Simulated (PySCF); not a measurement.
B(H)3(OMe2) (C₂H₉BO), SMILES B.O(C)C (of its parts, which are bonded in the computed structure), neutral, multiplicity 1. Atoms are numbered in the order given.

```xyz
13

B      1.5886     0.0774     0.0000
H      2.0032    -0.4273     1.0278
H      2.0032    -0.4273    -1.0278
H      1.5784     1.3036     0.0000
C     -0.6942     0.0688    -1.1938
O     -0.0104    -0.3274     0.0000
C     -0.6942     0.0688     1.1938
H     -0.7259     1.1692    -1.2618
H     -0.1202    -0.3391    -2.0326
H     -1.7110    -0.3510    -1.1768
H     -1.7110    -0.3510     1.1768
H     -0.7259     1.1692     1.2618
H     -0.1202    -0.3391     2.0326
```

Coordinates come from a r2SCAN-D4/def2-SVP optimisation. The structure was generated by enumeration; whether it is a known compound was not checked.

All values below come from HF/def2-TZVP (PySCF).

Atomic charges (e):

```json
[
 {"atom": "B1", "IAO": "-0.15", "meta-Löwdin": "…", "Löwdin": "-0.63"},
 {"atom": "H2", "IAO": "-0.06", "meta-Löwdin": "…", "Löwdin": "0.02"},
 {"atom": "H3", "IAO": "-0.06", "meta-Löwdin": "…", "Löwdin": "0.02"},
 {"atom": "H4", "IAO": "-0.08", "meta-Löwdin": "…", "Löwdin": "0.02"},
 {"atom": "C5", "IAO": "-0.12", "meta-Löwdin": "…", "Löwdin": "-0.23"},
 {"atom": "O6", "IAO": "-0.27", "meta-Löwdin": "-0.26", "Löwdin": "0.33"},
 {"atom": "C7", "IAO": "-0.12", "meta-Löwdin": "…", "Löwdin": "-0.23"},
 {"atom": "H8", "IAO": "0.13", "meta-Löwdin": "0.10", "Löwdin": "0.12"},
 {"atom": "H9", "IAO": "0.16", "meta-Löwdin": "0.13", "Löwdin": "0.13"},
 {"atom": "H10", "IAO": "0.13", "meta-Löwdin": "0.10", "Löwdin": "0.11"},
 {"atom": "H11", "IAO": "0.13", "meta-Löwdin": "0.10", "Löwdin": "0.11"},
 {"atom": "H12", "IAO": "0.13", "meta-Löwdin": "0.10", "Löwdin": "0.12"},
 {"atom": "H13", "IAO": "0.16", "meta-Löwdin": "0.13", "Löwdin": "0.13"}
]
```

What belongs in the gaps? (An estimate is asked for; the answer gives what the named calculation found.)


- B1, meta-Löwdin: -0.16
- H2, meta-Löwdin: -0.06
- H3, meta-Löwdin: -0.06
- H4, meta-Löwdin: -0.07
- C5, meta-Löwdin: -0.04
- C7, meta-Löwdin: -0.04

Give the Mayer and Wiberg (Löwdin basis) orders of the bonds. (The exact figures need the calculation; the answer reports its results.)


```csv
bond,Mayer,Wiberg
B1–H2,1.00,0.95
B1–H3,1.00,0.95
B1–H4,1.01,0.95
B1–O6,0.52,0.93
C5–O6,0.86,1.29
O6–C7,0.86,1.29
C5–H8,0.98,0.93
C5–H9,0.98,0.92
C5–H10,0.98,0.93
C7–H11,0.98,0.93
C7–H12,0.98,0.93
C7–H13,0.98,0.92
```
